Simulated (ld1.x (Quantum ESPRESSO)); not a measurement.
# How hard is this He (Z = 2) RRKJ potential?

```
Element                 : helium
Generator               : ld1.x (Quantum ESPRESSO) 7.5
Type                    : norm-conserving RRKJ (Kleinman–Bylander form)
Functional              : BLYP
Relativity              : scalar-relativistic
Frozen core             : none
Valence charge          : 2
Reference configuration : 1s2
Partial waves           : 2p channel at 1.73 Ry: rc 0.50 bohr; 1s (bound): rc 0.50 bohr
Local potential         : the s channel
Core correction         : none
rho0                    : 0.005
```

The pseudo-atom Hamiltonian at the reference potential is diagonalised in spherical Bessel functions j_l(qr) that vanish at 20 bohr, with q² up to the cutoff. All-electron valence levels (Ry): 1s -1.1698.

Question: How do the lowest levels (Ry) of each channel move with the cutoff, and are there ghosts?

Answer:

```tsv
cutoff (Ry)	p #1	s #1	s #2	Σ f·Δε (mRy)
8	0.0418	-0.6337	0.0178	1072.0
15	0.0417	-0.7907	0.0141	758.0
21	0.0417	-0.8882	0.0121	563.0
35	0.0417	-0.9974	0.0100	344.6
45	0.0417	-1.0444	0.0091	250.6
60	0.0417	-1.0912	0.0082	157.0
90	0.0417	-1.1348	0.0074	69.8
110	0.0417	-1.1485	0.0072	42.4
160	0.0417	-1.1645	0.0069	10.4
200	0.0417	-1.1683	0.0069	2.7
300	0.0417	-1.1697	0.0068	0.1
400	0.0417	-1.1697	0.0068	0.0
```

Result: no extra level below or beside the all-electron valence levels (p, s tested); 10 mRy is reached at 180 Ry and 1 mRy at 230 Ry.

Run time: the calculation behind this took 0.33 s of wall time on one thread (processor not recorded).
